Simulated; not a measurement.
Isolated molecules relaxed with PBE0-D4/def2-TZVP; ΔE leaves out vibrations. CBS: MP2 limit from def2 TZ/QZ plus the TZ coupled-cluster correction, frozen cores. This one scheme is used for every species. Functionals use def2-TZVPP. One conformer a species, not always the lowest.

Reaction (substitution at a C–C bond): `C=CC(O)F` + `BN` → `BNC(O)F` + ethylene

```json
{"level": "r2SCAN-D4", "ΔE (kcal/mol)": "3.7", "difference from CCSD(T)/CBS": "0.1"}
{"level": "PBE0-D4", "ΔE (kcal/mol)": "3.6", "difference from CCSD(T)/CBS": "0.0"}
{"level": "r2SCAN", "ΔE (kcal/mol)": "3.7", "difference from CCSD(T)/CBS": "0.1"}
{"level": "HF/def2-TZVPP", "ΔE (kcal/mol)": "1.6", "difference from CCSD(T)/CBS": "-2.0"}
{"level": "SCS-MP2/def2-TZVPP", "ΔE (kcal/mol)": "3.4", "difference from CCSD(T)/CBS": "-0.2"}
{"level": "CCSD(T)/def2-TZVPP", "ΔE (kcal/mol)": "3.2", "difference from CCSD(T)/CBS": "-0.4"}
{"level": "HF/def2-QZVPP", "ΔE (kcal/mol)": "1.6", "difference from CCSD(T)/CBS": "-2.0"}
{"level": "MP2/def2-QZVPP", "ΔE (kcal/mol)": "4.0", "difference from CCSD(T)/CBS": "0.4"}
{"level": "HF/CBS(def2)", "ΔE (kcal/mol)": "1.6", "difference from CCSD(T)/CBS": "-2.0"}
{"level": "CCSD/CBS(def2)", "ΔE (kcal/mol)": "3.4", "difference from CCSD(T)/CBS": "-0.2"}
{"level": "CCSD(T)/CBS", "ΔE (kcal/mol)": "3.6", "difference from CCSD(T)/CBS": "0"}
```

Largest T1 diagnostic among the species: 0.013.

In def2-TZVPP, CCSD(T) changes the Hartree–Fock value by +1.6 kcal/mol (the triples alone add +0.1 kcal/mol) and MP2 changes it by +2.2 kcal/mol.

CCSD(T)/CBS has its own doubt, a few kJ/mol and more with outer-core shells, so smaller differences from it don't rank the levels.

Wall-clock times of runs on species here (6 to 10 atoms): PBE0-D4/def2-TZVPP single point (4 runs), 0.5 to 1.6 s each on 2 to 4 threads; PBE0-D4/def2-TZVP relaxation (4 runs), 2.9 to 26 s each on 2 to 4 threads; MP2/def2-QZVPP single point (2 runs), 11 to 14 s each on 4 threads; CCSD(T)/def2-TZVPP single point (4 runs), 2.1 to 85 s each on 2 to 4 threads. They ran on AMD EPYC 7R13 or Arm Neoverse V2 (where recorded). Some hosts were shared with other jobs. The program was a development build.
